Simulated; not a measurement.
# Reading a saddle point

A first-order saddle point of CH5BClN, closed shell, PBE0-D4/def2-TZVP, with one imaginary mode of 1086i cm⁻¹:

| atom | x (Å) | y (Å) | z (Å) |
| --- | --- | --- | --- |
| B1 | -0.5709 | -0.4626 | -0.3248 |
| C2 | 0.5446 | 0.9076 | 0.1156 |
| N3 | -0.2551 | -1.5246 | 0.4082 |
| H4 | 0.5002 | -0.2786 | 0.5668 |
| Cl5 | -1.6941 | 0.0734 | -1.5739 |
| H6 | 0.9797 | 1.1196 | -0.8579 |
| H7 | -0.1858 | 1.6525 | 0.4220 |
| H8 | 1.3663 | 0.9488 | 0.8478 |
| H9 | -0.6849 | -2.4362 | 0.3964 |

Computed with an electronic-structure code (basis: def2-TZVPP and def2-QZVPP); correlated methods freeze the cores. Extrapolation: Hartree–Fock as exp(−7.88 √X), correlation as X^−2.97.

Which contacts change along the imaginary mode, and what lies on either side? (A judgement: the text doesn't fix the answer.)

By the calculation: The step is CH₅BClN ([CH3][B]([NH2])[Cl]) → BNHCl ([NH][B][Cl]) + CH₄, with the molecules in contact on both sides. Shortening one way: C2–H4; lengthening the same way: B1–C2, N3–H4.
| pair | one side (Å) | saddle (Å) | other side (Å) |
| --- | --- | --- | --- |
| C2–H4 | 2.83 | 1.27 | 1.09 |
| B1–C2 | 1.56 | 1.82 | 3.70 |
| N3–H4 | 1.01 | 1.47 | 3.13 |

Which side is lower, and how far does the saddle lie above each? (To be estimated.)

The calculation gives: The side with B1–C2, N3–H4 short is lower by 1.805 eV; the saddle lies 3.674 eV above it and 1.869 eV above the other (CCSD(T) at an estimated basis limit (MP2 extrapolated from triple and quadruple zeta, plus CCSD(T) − MP2 in triple zeta); electronic energies).

No T1 diagnostic of these runs exceeds 0.013.

Labels in which every atom is bracketed show which atoms are joined, not bond orders.

For scale, one of the runs: CCSD(T)/def2-TZVPP, 205 basis functions, launched by `dft run in.yaml --threads 4 --pin off --events-out ev --progress --plain --max-ram 9574MiB`. The run took 40 s on 4 CPU threads of an Arm Neoverse V1 (shared host), with 2.7 GiB of host memory at its peak.
